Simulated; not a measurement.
`CC1(S)C=N1` + `OC(F)[SeH]` → `C[Se]C(O)F` + `SC1C=N1`  (substitution at a C–C bond)

Computed with an electronic-structure code on PBE0-D4/def2-TZVP structures; ΔE is electronic, products minus reactants. CCSD(T)/CBS adds triple-zeta CCSD(T) − MP2 to the extrapolated MP2 energy (def2 sets, frozen cores). DFT in def2-TZVPP. B3LYP here is the variant with VWN-RPA as its local correlation; programs differ in this. For Se outer-core shells are correlated without core-valence functions, which leaves a few kJ/mol of doubt a bond. Scalar relativity is left out up to krypton. One conformer a species, not always the lowest.

Q: Is it downhill or uphill in electronic energy at CCSD(T)/CBS, and by how much? (An estimate is asked.)

A: the program gave: Uphill: ΔE = +0.21 eV.

Q: What do these levels give: PBE-D4, r2SCAN-D4, B3LYP, HF/def2-TZVPP, HF/def2-QZVPP, HF/CBS(def2)? (Estimate.)

A: the program gave: PBE-D4 0.23, r2SCAN-D4 0.25, B3LYP 0.19, HF/def2-TZVPP 0.17, HF/def2-QZVPP 0.17, HF/CBS(def2) 0.17 eV.

Largest T1 diagnostic among the species: 0.012.

Wall-clock times of runs on species here: PBE0-D4/def2-TZVP vibrational analysis (2 runs), 76 s to 5.5 min each. They ran on 2 threads of AMD EPYC 7571 or Arm Neoverse V1. Shared hosts; development build.
